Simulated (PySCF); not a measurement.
Compound: C3H9BSi.
SMILES with atom numbers: `[BH2:1][CH:2]1[CH2:3][SiH2:4][CH2:5]1`

Probes without a nucleus sit at each ring's centroid and 1 Å off its mean plane on both sides; NICS is minus the shielding there, NICSzz its component along the normal. Level: GIAO PBE0/pcSseg-1 (PySCF, non-relativistic, gas phase) on the PBE0-D3(BJ)/def2-SVP geometry, one conformer.

Ring bond lengths (Å), with Mayer bond orders in brackets: C2–C3 1.608 (0.86), C3–Si4 1.900 (0.85), Si4–C5 1.884 (0.95), C5–C2 1.549 (0.96).

Task: Give the NICS values of each ring in ppm.

Result: 
```
        ring                                              type  NICS(0)  NICS(1), two faces  NICS(1)zz, two faces  rms pucker (Å)  centre to ring atoms, mean (Å)
C2–C3–Si4–C5  4-membered ring with Si; formal bonds all single     -3.5         -0.1 / -2.9             5.1 / 3.7            0.08                            1.22
```

Task: What can be read from them?

Result: 
- C2–C3–Si4–C5: mean NICS(1)zz 4.4 ppm, deshielded. C2, C3, Si4, C5 have four or more neighbours; no verdict on aromaticity is drawn.

Task: At the first NICS(1) probe listed for ring C2–C3–Si4–C5, 1 Å off the ring, how large is the induced field along the normal in 9.4 T applied along it?

Result: NICSzz × B0 = 5.1 ppm × 9.4 T = 48 μT, along the applied field.

Task: List the ring angles and the Hirshfeld charges of the ring atoms.

Result: 
- C2–C3–Si4–C5: C2 103.2° (-0.088 e), C3 85.4° (-0.130 e), Si4 81.6° (+0.361 e), C5 87.6° (-0.161 e); sum 357.8° against 360° for a flat convex ring.

Task: How do the values depend on the level or the medium?

Result: 
```
                         level  NICS(0), C2–C3–Si4–C5  mean NICS(1)zz, C2–C3–Si4–C5
            PBE0/pcSseg-1, gas                   -3.5                           4.4
        mPW1PW91/pcSseg-2, gas                   -3.6                           4.4
PBE0/pcSseg-1, IEF-PCM acetone                   -3.5                           4.4
  PBE0/pcSseg-1, IEF-PCM water                   -3.5                           4.4
```

The geometry is the same throughout; the continuum's cavity takes Bondi-type radii × 1.2.

Wall times with 14 atoms in the input: PBE0/pcSseg-1 NMR shielding (3 runs), 8.9 to 11 s each; mPW1PW91/pcSseg-2 NMR shielding, 36 s. They ran on one thread of Arm Neoverse V2. Each time covers all that its run computed. The hosts were shared with other jobs, which can slow a run.
